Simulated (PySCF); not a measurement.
**Ionisation energy of Lr⁸⁵⁺ by level of theory**

Lr⁸⁵⁺ [Ar] (1S) → Lr⁸⁶⁺ [Ne] 3s2 3p5 (2P), as a difference of total energies. Computed with PySCF 2.14 in an even-tempered Gaussian basis (16 s from 33 bohr⁻², ratio 2.5; 13 p from 43 bohr⁻², ratio 2.5; 4 d from 170 bohr⁻², ratio 2.7; 4 f from 250 bohr⁻², ratio 2.7), with scalar relativity by spin-free X2C-1e. Correlated levels: outer shells: 1s2 frozen; virtual orbitals above 40 to 60 times the deepest correlated orbital energy dropped. The calculations carry no spin-orbit coupling.

```
                method  ionisation energy (eV)
                   UHF                 13234.0
                   LDA                 13232.5
                   PBE                 13234.5
                  PBE0                 13235.0
                r2SCAN                 13237.2
             BHandHLYP                 13235.3
                 M06-L                 13236.3
    MP2 (outer shells)                 13235.5
SCS-MP2 (outer shells)                 13235.3
```

A first-order spin-orbit estimate (lowest level to lowest level, LS coupling) adds -520.7 eV.

Breit and QED terms and the two-electron picture change are absent.

For comparison: 12710 ± 220 eV (theoretical estimate listed by NIST; NIST Atomic Spectra Database, ionization energies).
